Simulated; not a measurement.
Reaction (redistribution): `F[CH2][InH2]` + `BC(F)C[SiH3]` → `F[CH2][InH][F]` + `BCC[SiH3]`

Program: an electronic-structure code. Geometries: PBE0-D4/def2-TZVP. ΔE: electronic, gas phase. CBS: MP2 limit from def2 TZ/QZ plus the TZ coupled-cluster correction, frozen cores. Functionals use def2-TZVPP. B3LYP here is the variant with VWN-RPA as its local correlation; programs differ in this. Elements past krypton have def2 core potentials. For In outer-core shells are correlated without core-valence functions, which leaves a few kJ/mol of doubt a bond. One conformer a species, not always the lowest.

```
             level  ΔE (kJ/mol)  difference from CCSD(T)/CBS
            PBE-D4       -157.4                         11.2
         r2SCAN-D4       -160.4                          8.2
           PBE0-D4       -154.7                         13.9
          B3LYP-D4       -158.8                          9.8
           ωB97X-V       -154.1                         14.5
           ωB97M-V       -152.8                         15.8
            B2PLYP       -164.6                          4.0
               PBE       -158.3                         10.3
            r2SCAN       -160.6                          8.0
              PBE0       -155.5                         13.1
             B3LYP       -160.3                          8.3
     HF/def2-TZVPP       -153.7                         14.9
    MP2/def2-TZVPP       -170.3                         -1.7
SCS-MP2/def2-TZVPP       -166.3                          2.3
   CCSD/def2-TZVPP       -157.1                         11.5
CCSD(T)/def2-TZVPP       -158.0                         10.6
     HF/def2-QZVPP       -156.7                         11.9
    MP2/def2-QZVPP       -177.4                         -8.8
SCS-MP2/def2-QZVPP       -173.3                         -4.7
      HF/CBS(def2)       -157.2                         11.4
     MP2/CBS(def2)       -180.9                        -12.3
    CCSD/CBS(def2)       -167.7                          0.9
       CCSD(T)/CBS       -168.6                            0
```

Largest T1 diagnostic among the species: 0.015.

In def2-TZVPP, CCSD(T) changes the Hartree–Fock value by −4.2 kJ/mol (the triples alone add −0.9 kJ/mol) and MP2 changes it by −16.5 kJ/mol.

CCSD(T)/CBS has its own doubt, a few kJ/mol and more with outer-core shells, so smaller differences from it don't rank the levels.

Wall times of runs on species here (7 to 13 atoms): PBE-D4/def2-TZVPP single point (4 runs), 2.1 to 4.8 s each; B3LYP-D4/def2-TZVPP single point (4 runs), 3.7 to 10 s each; B97M-V/def2-TZVPP single point (3 runs), 8.6 to 19 s each; wB97M-V/def2-TZVPP single point (4 runs), 11 to 21 s each; PBE0-D4/def2-TZVP relaxation (4 runs), 23 to 96 s each; CCSD(T)/def2-TZVPP single point (4 runs), 59 s to 6.1 min each. They ran on 2 to 4 threads of Arm Neoverse V2 or Intel Xeon at 2.7 GHz (where recorded). Some hosts were shared, so the times are rough. The program was a development build.
